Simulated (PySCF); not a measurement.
# Ra (radium, neutral) across methods

[Rn] 7s1 7p1, high-spin 3P determinant (an excited configuration). All numbers are calculated (PySCF 2.14, the spin-free X2C one-electron Hamiltonian (Gaussian nucleus), in aug-cc-pVTZ-X2C (10s9p7d4f, 100 functions)).

```tsv
method	E (hartree)	mean ε 6p β (eV)	mean ε 7s α (eV)	mean ε 7p α (eV)	Σ⟨r²⟩ (bohr²)	⟨S²⟩
r2SCAN0	-24978.10	-19.711	-4.803	-2.275	128.6	2.000
PBE	-24978.75	-17.784	-4.174	-1.870	128.2	2.000
LDA	-24964.11	-17.966	-4.354	-1.849	128.0	2.000
PBE0	-24978.32	-19.329	-4.746	-2.304	128.2	2.000
r2SCAN	-24978.42	-18.370	-4.222	-1.890	128.5	2.001
B3LYP	-24978.87	-18.991	-4.623	-2.098	129.3	2.000
```

Question: Estimate the same row for UHF.

Answer: E (hartree) = -24971.68364; mean ε 6p β (eV) = -22.956; mean ε 7s α (eV) = -6.054; mean ε 7p α (eV) = -3.387; Σ⟨r²⟩ (bohr²) = 133.4; ⟨S²⟩ = 2.001.

Spin-orbit coupling, absent here, splits the open shell strongly.

Time and hardware: 7 timed runs behind this took 2.7 to 12 s of wall time each (median 6.8 s), on one thread of Arm Neoverse V2. The hosts were shared with other jobs, which can slow a run. Work shared with other runs, such as the integrals, isn't counted.
